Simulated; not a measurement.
Start from `CC(O)F` and change one element to get `CC(F)[TeH]`.

PBE0-D4/def2-TZVP geometries, multiplicity 1. Each molecule was computed in one conformer, which needn't be the lowest.

Elements past krypton have def2 core potentials.

| property | `CC(O)F` |
| --- | --- |
| size of the dipole moment (ωB97M-V/def2-TZVPP) / D | 1.63 |
| ideal-gas entropy at 298 K and 1 bar (rigid rotor, harmonic PBE0-D4/def2-TZVP) / J/(mol·K) | 286 |
| LUMO energy (B3LYP/def2-TZVPP) / eV | 0.62 |
| HOMO–LUMO gap (B3LYP/def2-TZVPP) / eV | 9.29 |
| LUMO energy (PBE0/def2-TZVPP) / eV | 1.04 |
| HOMO energy (PBE/def2-TZVPP) / eV | -7.16 |

Problem. Give the same properties after the change, and the shifts. (An estimate is asked.)

Solution. The program gave:
```json
{"property": "size of the dipole moment (ωB97M-V/def2-TZVPP) / D", "`CC(F)[TeH]`": "1.86", "shift": "0.23"}
{"property": "ideal-gas entropy at 298 K and 1 bar (rigid rotor, harmonic PBE0-D4/def2-TZVP) / J/(mol·K)", "`CC(F)[TeH]`": "335", "shift": "49"}
{"property": "LUMO energy (B3LYP/def2-TZVPP) / eV", "`CC(F)[TeH]`": "-1.19", "shift": "-1.81"}
{"property": "HOMO–LUMO gap (B3LYP/def2-TZVPP) / eV", "`CC(F)[TeH]`": "4.90", "shift": "-4.39"}
{"property": "LUMO energy (PBE0/def2-TZVPP) / eV", "`CC(F)[TeH]`": "-0.94", "shift": "-1.98"}
{"property": "HOMO energy (PBE/def2-TZVPP) / eV", "`CC(F)[TeH]`": "-5.23", "shift": "1.93"}
```

With PBE0 the HOMO rises by 2.59 eV and the LUMO falls by 1.98 eV, so the gap narrows by about 4.57 eV. PBE moves the HOMO by 1.93 eV and ωB97M-V by 2.92 eV. Dipoles are sizes alone; their direction can turn.

B3LYP here is the variant with VWN-RPA as its local correlation; programs differ in this.

Spin–orbit coupling is left out; it splits and shifts lone-pair levels of the heavy atoms by tenths of an eV.

Positive LUMOs are unbound, so they and the gaps depend on the basis.

Wall times of runs on species here (9 atoms): PBE0-D4/def2-TZVPP single point (2 runs), 2.5 to 10 s each; B97M-V/def2-TZVPP single point (2 runs), 6.5 to 19 s each; wB97M-V/def2-TZVPP single point (2 runs), 8 to 25 s each; PBE0-D4/def2-TZVP relaxation (2 runs), 33 to 64 s each; PBE0-D4/def2-TZVP vibrational analysis (2 runs), 2.1 to 3.9 min each. They ran on 2 to 4 threads of Intel Xeon at 2.5 GHz or virtual AMD Turin. The hosts were shared with other jobs. The program was a development build.
